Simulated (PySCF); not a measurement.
# Astatine: a sound run and one with changed settings

Sound run: At [Xe] 4f14 5d10 6s2 6p5, At⁺ [Xe] 4f14 5d10 6s2 6p4. All numbers are calculated (PySCF 2.14, scalar relativity through the core potential, in def2-SVP with the def2 core potential (60 electrons) (4s4p2d, 26 functions)). The sound run starts from symmetry-adapted Hartree-Fock orbitals and uses a fine grid where one is needed.

A second run was set up differently.

```json
{"species": "At", "method": "UHF", "sound run (hartree)": "-261.35338", "changed run (hartree)": "-261.35338", "converged": "yes"}
{"species": "At", "method": "BP86", "sound run (hartree)": "-262.62509", "changed run (hartree)": "-262.62502", "converged": "yes"}
{"species": "At", "method": "MN15", "sound run (hartree)": "-261.91742", "changed run (hartree)": "-261.91792", "converged": "yes"}
{"species": "At⁺", "method": "UHF", "sound run (hartree)": "-261.02171", "changed run (hartree)": "-261.02171", "converged": "yes"}
{"species": "At⁺", "method": "BP86", "sound run (hartree)": "-262.25275", "changed run (hartree)": "-262.25264", "converged": "yes"}
{"species": "At⁺", "method": "MN15", "sound run (hartree)": "-261.55395", "changed run (hartree)": "-261.55452", "converged": "yes"}
```

Ionisation energy of At:

```
method  sound run (eV)  changed run (eV)
   UHF           9.025             9.025
  BP86          10.132            10.133
  MN15           9.891             9.889
```

(1) What was changed?
A. angular grid far too coarse
B. all electrons correlated in a valence basis
C. a valence shell is frozen
D. too few SCF iterations

## Answers

(1) A. It used 26 angular points. A coarse angular grid integrates products of high-l functions wrongly, so density functionals can shift, and the SCF can exploit the error; Hartree-Fock and MP2 need no grid.

Timing: 14 of the runs behind this (PySCF) needed 0.05 to 0.87 s of wall time each (median 0.09 s), on one thread of Arm Neoverse V1. The hosts were shared with other jobs, which can slow a run. Work shared with other runs, such as the integrals, isn't counted.
